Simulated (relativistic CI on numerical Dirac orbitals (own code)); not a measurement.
**Level scheme of Hs71+**

Computed by Dirac-Coulomb-Breit CI, separate exchange-only KLI orbitals for each configuration, QED by a radiative potential, unscaled Slater integrals (own radial code, finite nucleus).

Configuration list (outside the closed core [Ar] 3d10): 4s2.4p6.4d, 4s2.4p6.4f, 4s2.4p5.4d2, 4s2.4p5.4d.4f, 4s.4p6.4d2, 4s.4p6.4d.4f, 4s2.4p6.5s, 4s2.4p6.5p, 4s2.4p6.5d, 4s2.4p5.4d.5s, 4s2.4p6.5f, 4p6.4d2.4f, 4s2.4p6.5g, 4s2.4p5.4d.5p, 4s.4p6.4f.5s, 4s2.4p5.4d.5d, 4s2.4p6.6s, 4p6.4d3, 4p5.4d4, 4p5.4d3.4f, 4p6.4d.4f2, 4p6.4f3, 4p5.4d2.4f2, 4p5.4d.4f3, 4p6.4f2.5s, 4s.4p6.4f2, 4s.4p5.4f3, 4s.4p6.4f.5p, 4s.4p5.4f2.5p, 4p6.4f2.5p. Double excitations out of closed p, d and f shells are left out; levels of such configurations are missing from the list, as are those of other unlisted configurations, and high levels can miss mixing partners. These lack a partner that the ground configuration has and come out too high: 4s2.4p5.4d.5s, 4s2.4p5.4d.5p, 4s2.4p5.4d.5d, 4s2.4p6.5d, 4s2.4p6.5f.

The lowest level is 4s2.4p6.4d 2D_3/2, with 100 % of that term; Hund's rules for 4s2.4p6.4d give 2D with J = 3/2, in agreement.

```
No.  Configuration  Term     J   E (Ry)    %  Next component (%)  Landé g  Lifetime (s)
  1     4s2.4p6.4d    2D   3/2   0.0000  100                        0.786              
  2     4s2.4p6.4d    2D   5/2  10.0527  100                        1.188      7.01e-08
  3    4s2.4p5.4d2   4D°   3/2  20.8722   34              27 4F°    0.939      8.78e-11
  4    4s2.4p5.4d2   4D°   1/2  21.1880   76              21 2P°    0.184      1.41e-11
  5    4s2.4p5.4d2   4F°   5/2  21.3657   32              24 2D°    0.996      2.58e-11
  6    4s2.4p5.4d2   2G°   7/2  21.4643   35              28 2F°    1.014      1.08e-07
  7    4s2.4p5.4d2   2P°   3/2  22.6303   36              18 4P°    1.308      6.78e-11
  8    4s2.4p5.4d2   4D°   5/2  30.5227   47              21 4P°    1.263      5.47e-10
  9    4s2.4p5.4d2   4G°   9/2  30.8857   69              20 2G°    1.162      5.20e-08
 10    4s2.4p5.4d2   4F°   7/2  31.0379   42              30 4D°    1.235      2.96e-11
 11    4s2.4p5.4d2   4D°   3/2  31.3189   47              34 2D°    1.096      1.43e-11
 12    4s2.4p5.4d2   4P°   5/2  31.3564   37              34 2F°    1.197      2.74e-11
 13    4s2.4p5.4d2   2H°  11/2  31.4609   76              24 4G°    1.122      3.97e-05
 14    4s2.4p5.4d2   2G°   7/2  31.5410   45              30 2F°    1.067      6.92e-10
 15    4s2.4p5.4d2   2S°   1/2  31.8382   36              29 4P°    1.618      4.88e-09
 16    4s2.4p5.4d2   2G°   7/2  32.1684   34              33 2F°    1.116      7.84e-11
 17    4s2.4p5.4d2   4D°   5/2  32.2026   47              40 2D°    1.233      3.53e-11
 18    4s2.4p5.4d2   4S°   3/2  32.4057   38              28 2D°    1.466      5.23e-11
 19    4s2.4p5.4d2   2G°   9/2  32.4777   66              20 2H°    1.087      1.31e-06
 20    4s2.4p5.4d2   2F°   5/2  32.8627   48   39 4s2.4p6.4f 2F°    0.880      1.23e-12
 21    4s2.4p5.4d2   2D°   3/2  34.1306   47              24 4F°    0.866      2.20e-13
 22    4s2.4p5.4d2   2P°   1/2  34.7543   74              20 4D°    0.623      1.90e-13
 23     4s2.4p6.4f   2F°   5/2  36.8638   59  32 4s2.4p5.4d2 2F°    0.865      1.39e-13
 24     4s2.4p6.4f   2F°   7/2  38.0494   90   5 4s2.4p5.4d2 2F°    1.145      2.93e-12
 25    4s2.4p5.4d2   4G°  11/2  40.8783   76              24 2H°    1.217      3.81e-08
 26    4s2.4p5.4d2   2D°   5/2  41.2767   53              19 4P°    1.204      3.40e-10
 27    4s2.4p5.4d2   4F°   9/2  41.4969   52              41 2G°    1.202      3.47e-08
 28    4s2.4p5.4d2   2F°   7/2  41.8459   48              41 4D°    1.234      2.68e-12
 29    4s2.4p5.4d2   2P°   1/2  42.0306   60              26 2S°    1.091      8.77e-11
 30    4s2.4p5.4d2   2P°   3/2  43.2699   55              23 2D°    1.281      1.19e-09
 31    4s2.4p5.4d2   2F°   7/2  43.4639   45              27 4D°    1.158      3.42e-13
 32    4s2.4p5.4d2   2P°   3/2  44.5369   57              17 2D°    1.268      2.16e-13
 33    4s2.4p5.4d2   2D°   5/2  44.7956   58              15 2F°    1.161      1.60e-13
 34  4s2.4p5.4d.4f    4G   5/2  54.5844   83               12 2F    0.623      8.19e-12
 35  4s2.4p5.4d.4f    2I  11/2  55.4724   47               32 4I    0.962      2.29e-11
 36  4s2.4p5.4d.4f    4G   7/2  55.5921   35               34 4H    0.873      4.57e-12
 37  4s2.4p5.4d.4f    4F   3/2  55.8276   33               26 2D    0.860      7.11e-13
 38  4s2.4p5.4d.4f    4D   1/2  55.8737   62               33 2P    0.317      7.07e-13
 39  4s2.4p5.4d.4f    4H   9/2  55.9679   31               30 2H    0.913      2.11e-11
 40  4s2.4p5.4d.4f    2D   5/2  56.0060   29               26 4F    1.015      7.81e-13
 41  4s2.4p5.4d.4f    2F   7/2  56.2477   32               27 2G    1.017      8.17e-13
 42  4s2.4p5.4d.4f    4F   3/2  56.6435   68               15 2D    0.585      3.53e-13
 43  4s2.4p5.4d.4f    4F   5/2  56.7293   31               28 4G    0.900      3.40e-13
 44  4s2.4p5.4d.4f    2H   9/2  57.0951   39               28 4H    0.989      3.12e-13
 45  4s2.4p5.4d.4f    4G   7/2  57.2543   30               27 2G    0.951      3.02e-13
 46  4s2.4p5.4d.4f    4P   1/2  57.4222   44               25 2S    1.779      5.44e-13
 47  4s2.4p5.4d.4f    2D   5/2  57.8845   35               20 2F    1.110      4.30e-13
 48  4s2.4p5.4d.4f    2P   3/2  58.0087   29               23 4D    1.225      4.47e-13
 49  4s2.4p5.4d.4f    4D   7/2  58.8371   27               24 4F    1.156      1.03e-12
 50  4s2.4p5.4d.4f    2H  11/2  59.1159   38               29 4G    1.135      1.07e-12
 51  4s2.4p5.4d.4f    4F   9/2  59.2767   39               35 4G    1.191      1.02e-12
 52  4s2.4p5.4d.4f    4I  13/2  59.5245   47               40 2I    1.099      1.51e-12
 53  4s2.4p5.4d.4f    4D   7/2  59.5959   30               22 2F    1.166      9.93e-13
 54  4s2.4p5.4d.4f    2F   5/2  59.5970   39               21 4D    1.056      9.76e-13
 55  4s2.4p5.4d.4f    2G   9/2  59.7821   36               28 2H    1.069      1.13e-12
 56  4s2.4p5.4d.4f    2F   5/2  60.1133   50               24 2D    0.968      1.09e-12
 57  4s2.4p5.4d.4f    4G   9/2  60.1464   31               23 2H    1.079      1.26e-12
 58  4s2.4p5.4d.4f    2G   7/2  60.2645   41               18 4D    1.039      1.08e-12
 59  4s2.4p5.4d.4f    2D   3/2  60.2653   27               26 2P    1.239      9.82e-13
 60  4s2.4p5.4d.4f    4H  11/2  60.4563   36               28 2H    1.067      1.44e-12
 61  4s2.4p5.4d.4f    2G   7/2  60.4888   29               22 4D    1.097      1.07e-12
 62  4s2.4p5.4d.4f    2D   3/2  60.5787   45               28 2P    1.033      1.03e-12
 63  4s2.4p5.4d.4f    4P   5/2  60.7382   36               27 2D    1.314      9.08e-13
 64  4s2.4p5.4d.4f    2P   1/2  60.8222   47               28 2S    1.122      1.07e-12
 65  4s2.4p5.4d.4f    4F   5/2  65.7527   31               28 4D    1.151      5.17e-13
 66  4s2.4p5.4d.4f    4F   7/2  65.8747   38               19 4G    1.119      4.90e-13
 67  4s2.4p5.4d.4f    4P   3/2  65.9069   40               25 4D    1.462      5.61e-13
 68  4s2.4p5.4d.4f    4H  11/2  66.0377   42               41 2H    1.099      4.60e-13
 69  4s2.4p5.4d.4f    4G   9/2  66.2092   41               22 4F    1.146      4.72e-13
 70  4s2.4p5.4d.4f    2F   5/2  66.3536   36               21 4D    1.057      5.19e-13
```

Energies count from the lowest computed level; ° marks odd parity; lifetimes are radiative, by E1, M1, E2, M2, E3 decay to levels of this space only.

The mean weight of the leading LS term, summed over parents, in these 70 levels is 47 %, and that of the leading jj configuration (from the same eigenvectors) 97 %, so jj coupling describes them better and the LS labels are nominal.

At this charge energies of transitions that change n are usually good to better than 1 %, and those within a shell (Δn = 0) to a few per cent.

LS names give the leading component of a level, which can be under half, so a name can repeat, a term be missing and a line seem to break the LS rules.

Timing: the calculation behind this needed 15 s of wall time on one thread of Arm Neoverse V1. The host was shared, so the time is rough.
